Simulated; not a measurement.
Cu(NH3)(CN) (CH3CuN2), relaxed as a singlet with RKS r2SCAN-D4/def2-SVP, starting from the GFN2-xTB geometry. Force threshold 0.02 eV/Å.

Start:

```
atom   x (Å)   y (Å)   z (Å)
 Cu1  -0.102  -0.456   0.323
  N2   0.265   1.117  -0.782
  H3  -0.269   1.058  -1.648
  H4   1.259   1.161  -1.002
  H5  -0.005   1.960  -0.277
  C6  -0.460  -1.955   1.370
  N7  -0.689  -2.884   2.015
```

(1) Estimate the energy that the relaxation releases and the steps that it takes.

(2) Does the start keep its bonding?

(3) Predict the relaxed structure.

Answers

(1) 4.5 kJ/mol, in 5 steps; 9 s on 4 threads of Arm Neoverse V2 on a shared host. No frequencies were taken in this run, so the end may be a saddle point.

(2) By distances, no bond broke or formed. The bond that changes most is Cu1–C6, from 1.86 to 1.82 Å (atoms count from 1).

(3) 
```tsv
atom	x (Å)	y (Å)	z (Å)
Cu1	-0.1113	-0.4718	0.3304
N2	0.2573	1.0878	-0.7613
H3	-0.2574	1.0733	-1.6463
H4	1.2492	1.1672	-1.0032
H5	0.0021	1.9607	-0.2909
C6	-0.4583	-1.9377	1.3563
N7	-0.6816	-2.8795	2.0151
```
Bond lengths: 1 × Cu–N 1.94 Å; 1 × C–N 1.17 Å; 1 × C–Cu 1.82 Å; 3 × H–N 1.02 Å.
